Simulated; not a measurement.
Rh, 45 electrons, occupied as [Kr] 4d8 5s0.75 5d0.25 (fractional occupations, a model configuration).

Method: scalar-relativistic Kohn-Sham, PBEsol, spin-unpolarised, spherical densities, finite nucleus; Fermi nuclear charge, rms radius 4.4945 fm; computed with a radial shooting solver on a logarithmic mesh with Libxc functionals.

Energy parts (eV):
total: -130113.915
kinetic: 134737.597
electron-nucleus: -314069.172
Hartree: 52919.606
exchange-correlation: -3701.946

Orbitals (lengths in bohr, moments of r in powers of bohr; r(max) is where P^2 peaks):
[
 {"orbital": "1s", "occ.": "2", "eigenvalue (eV)": "-23025.95", "r(max)": "0.02118", "<r^2>": "0.001439"},
 {"orbital": "2s", "occ.": "2", "eigenvalue (eV)": "-3339.676", "r(max)": "0.1198", "<r^2>": "0.02376"},
 {"orbital": "2p", "occ.": "6", "eigenvalue (eV)": "-2993.841", "r(max)": "0.09578", "<r^2>": "0.01870"},
 {"orbital": "3s", "occ.": "2", "eigenvalue (eV)": "-597.7096", "r(max)": "0.3517", "<r^2>": "0.1749"},
 {"orbital": "3p", "occ.": "6", "eigenvalue (eV)": "-484.0203", "r(max)": "0.3448", "<r^2>": "0.1774"},
 {"orbital": "3d", "occ.": "10", "eigenvalue (eV)": "-302.0588", "r(max)": "0.2913", "<r^2>": "0.1641"},
 {"orbital": "4s", "occ.": "2", "eigenvalue (eV)": "-83.8939", "r(max)": "0.8809", "<r^2>": "1.090"},
 {"orbital": "4p", "occ.": "6", "eigenvalue (eV)": "-51.8555", "r(max)": "0.9439", "<r^2>": "1.344"},
 {"orbital": "4d", "occ.": "8", "eigenvalue (eV)": "-7.4189", "r(max)": "1.148", "<r^2>": "3.111"},
 {"orbital": "5s", "occ.": "0.75", "eigenvalue (eV)": "-5.5238", "r(max)": "2.602", "<r^2>": "11.67"},
 {"orbital": "5d", "occ.": "0.25", "eigenvalue (eV)": "-0.2699", "r(max)": "23.45", "<r^2>": "586.6"}
]

The highest occupied level is 5d at -0.270 eV. Summed over all electrons, <r^2> = 193.8 bohr^2, which gives a Langevin (diamagnetic) susceptibility term of -153 x 10^-6 cm^3/mol.

Run time: the run behind this took 0.46 s of wall time on one thread (processor not recorded).
